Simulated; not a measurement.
**Energy profile**

The step: C₂H₇GaO ([CH3][CH2][O][GaH2]) → C₂H₄O (CC=O) + GaH₃ (still joined by a long Ga–O bond); bonds formed: Ga1–H5; bonds broken: C3–H5; bonds weakened to dative contacts: Ga1–O2 (atoms numbered as in the saddle structure below).

| atom | x (Å) | y (Å) | z (Å) |
| --- | --- | --- | --- |
| Ga1 | 0.4719 | 1.7673 | 0.3767 |
| O2 | 1.3236 | -0.1109 | 0.3274 |
| C3 | 0.3922 | -0.4748 | -0.4377 |
| C4 | -0.6796 | -1.4000 | 0.0254 |
| H5 | -0.6640 | 1.0464 | -0.5926 |
| H6 | -0.0543 | 1.8557 | 1.8402 |
| H7 | 1.4457 | 2.6779 | -0.4276 |
| H8 | 0.5335 | -0.3975 | -1.5265 |
| H9 | -0.2649 | -2.4141 | -0.0293 |
| H10 | -0.9467 | -1.1976 | 1.0621 |
| H11 | -1.5573 | -1.3524 | -0.6182 |

Electronic energies by CCSD(T) at an estimated basis limit (MP2 extrapolated from triple and quadruple zeta, plus CCSD(T) − MP2 in triple zeta), on PBE0-D4/def2-TZVP structures; C2H7GaO, closed shell; no counterpoise correction. Program: an electronic-structure code. Basis: def2-TZVPP and def2-QZVPP. Cores are frozen in the correlated methods. Filled d shells of the heavier atoms are correlated. The def2 sets are not built for correlating such inner shells, so the correlated values are less sure here. Extrapolation: Hartree–Fock as exp(−7.88 √X), correlation as X^−2.97.

Task: Give the profile in kJ/mol, counted from the start structure. (Judge from chemistry; the value comes from the calculation.)

Result: Computed:
| point | kJ/mol |
| --- | --- |
| start structure | 0.0 |
| saddle | 141.3 |
| end structure | 86.9 |
| separated: GaH3 (Ga1, H5, H6, H7; singlet) + C2H4O (linked as [CH3][CH][O]; O2, C3, C4, H8, H9, H10, H11; singlet) | 158.8 |

T1 diagnostic: at most 0.017.

Such eliminations are a main way in which metal alkyl precursors decompose in metal-organic vapour deposition.

For scale, one of the runs: CCSD(T)/def2-TZVPP, 239 basis functions, launched by `dft run in.yaml --threads 4 --pin off --events-out ev --progress --plain --max-ram 9574MiB`. Time: 2.6 min of wall clock on 4 CPU threads of an Arm Neoverse V1; the host was shared. Peak host memory: 4.7 GiB.
